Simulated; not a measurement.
Cu27+, configuration 1s1 2p1 (not the ground configuration). Method: scalar-relativistic Kohn-Sham, PBE, spin-unpolarised, spherical densities, finite nucleus; Fermi nuclear charge, rms radius 3.8823 fm; computed with a radial shooting solver on a logarithmic mesh with Libxc functionals.

Normalised radial functions P(r) = r R(r), r in bohr:

```
   r/bohr * 1s, o 2p (the largest magnitude, 3.97, reaches the edge; | marks zero, & curves that meet)
 0.002521 o          *
  0.00303 o            *
 0.003642 o              *
 0.004413 o                 *
 0.005305 o                    *
 0.006428 |o                      *
 0.007726 |o                          *
 0.009287 |o                              *
  0.01125 |o                                  *
  0.01353 | o                                     *
  0.01626 |  o                                         *
   0.0197 |   o                                            *
  0.02368 |    o                                              *
  0.02846 |      o                                              *
  0.03449 |        o                                             *
  0.04146 |           o                                         *
  0.05023 |              o                                  *
  0.06038 |                  o                         *
  0.07258 |                      o              *
  0.08794 |                          o *
   0.1057 |                    *        o
   0.1271 |             *                 o
    0.154 |       *                       o
   0.1851 |   *                         o
   0.2224 | *                      o
   0.2695 *                  o
    0.324 *            o
   0.3925 *      o
   0.4718 *  o
   0.5672 *o
```

1s: eigenvalue -11151.5 eV, 0 radial nodes, <r> = 0.0512 bohr, 90 % of the charge inside 0.0912 bohr. 2p: eigenvalue -2628.0 eV, 0 radial nodes, <r> = 0.176 bohr, 90 % of the charge inside 0.283 bohr.

The calculation behind this took 0.05 s of wall time on one thread (processor not recorded).
